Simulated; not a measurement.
`C[CH2][GaH][CH3]` + CH₃OH → `C[O][GaH][CH3]` + `CC` at 298.15 K and 1 bar (ligand exchange at a Ga–C bond).

Computed with an electronic-structure code on PBE0-D4/def2-TZVP structures; ΔE is electronic, products minus reactants. CBS: MP2 limit from def2 TZ/QZ plus the TZ coupled-cluster correction, frozen cores. This one scheme is used for every species. For Ga outer-core shells are correlated without core-valence functions, which leaves a few kJ/mol of doubt a bond. Scalar relativity is left out up to krypton. Each species was taken in one conformer, which may not be the lowest.

```json
{"species": "`C[CH2][GaH][CH3]`", "CCSD(T)/CBS energy (Eh)": "-2043.51205", "H − E (kJ/mol)": "302.2", "S (J/(mol·K))": "366.8"}
{"species": "CH₃OH", "CCSD(T)/CBS energy (Eh)": "-115.61712", "H − E (kJ/mol)": "146.3", "S (J/(mol·K))": "238.2"}
{"species": "`C[O][GaH][CH3]`", "CCSD(T)/CBS energy (Eh)": "-2079.44369", "H − E (kJ/mol)": "242.4", "S (J/(mol·K))": "355.4"}
{"species": "`CC`", "CCSD(T)/CBS energy (Eh)": "-79.71954", "H − E (kJ/mol)": "207.7", "S (J/(mol·K))": "227.7"}
```

H − E and S are ideal-gas, rigid-rotor, harmonic terms from PBE0-D4/def2-TZVP, for one conformer and one mirror image of each species. 1 Eh = 2625.50 kJ/mol, R = 8.31446 J/(mol·K).

Question: By hand: ΔE, ΔH, ΔS and ΔG.

Answer: ΔE = (-2079.44369) + (-79.71954) − (-2043.51205) − (-115.61712) = -0.03406 Eh = -89.4 kJ/mol. Δ(H − E) = 242.4 + 207.7 − 302.2 − 146.3 = 1.6, so ΔH = -87.8 kJ/mol. ΔS = 355.4 + 227.7 − 366.8 − 238.2 = -21.9 J/(mol·K). ΔG = -87.8 − 298.15 × (-21.9)/1000 = -81.3 kJ/mol.

Question: By hand: the equilibrium constant, and the temperature at which ΔG would vanish if ΔH and ΔS stayed fixed.

Answer: log₁₀ K = −ΔG/(RT ln 10) = 14.2. ΔG = 0 at ΔH/ΔS = 4009 K, far beyond where these terms or the molecules hold.

ΔH outweighs TΔS. A doubt of 5 kJ/mol in ΔE shifts log₁₀ K by 0.9 here. Other conformers and mirror images would add mixing entropy, several J/(mol·K) or more a flexible species. Modes under 60 cm⁻¹, often nearly free rotors, make the harmonic entropy too high. These are equilibria of isolated gas molecules and say nothing of rates. Largest T1 diagnostic: 0.014 (customary marks: 0.02 for closed shells, 0.045 for open ones).

Wall times of runs on species here (6 to 13 atoms): PBE0-D4/def2-TZVP relaxation (4 runs), 2.7 to 72 s each; PBE0-D4/def2-TZVP vibrational analysis (4 runs), 20 s to 2.6 min each. They ran on 2 to 4 threads (processor not recorded). The program was a development build.
